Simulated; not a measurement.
The numbers below are computed, except where a source is named.
Question: Coulomb parameter of the 5f shell of the nobelium ion No3+ in the model configuration [Rn] 5f12 7p1, as a second difference U = [E(n + 0.5) + E(n - 0.5) - 2 E(n)] / (0.5)^2 with all orbitals relaxed. "Bare": the charge of the atom changes with n. "Screened": the 7p shell takes up the change at fixed total charge, which measures U(5f,5f) + U(7p,7p) - 2 U(5f,7p). Code: a radial shooting solver on a logarithmic mesh with Libxc functionals. Model: scalar-relativistic Kohn-Sham, r2SCAN, spin-unpolarised, spherical densities, finite nucleus; meta-GGA in the generalised Kohn-Sham scheme; Fermi nuclear charge, rms radius 5.9 fm (estimated from 0.836 A^(1/3) + 0.57 fm). Estimate both.

Answer: U(bare) = 17.126 eV, U(screened by 7p) = 6.766 eV, against the Slater integral F0(5f,5f) = 25.373 eV with frozen orbitals.

Cost: 5 timed runs behind this took 0.12 to 0.14 s of wall time each (median 0.13 s), on one thread (processor not recorded).
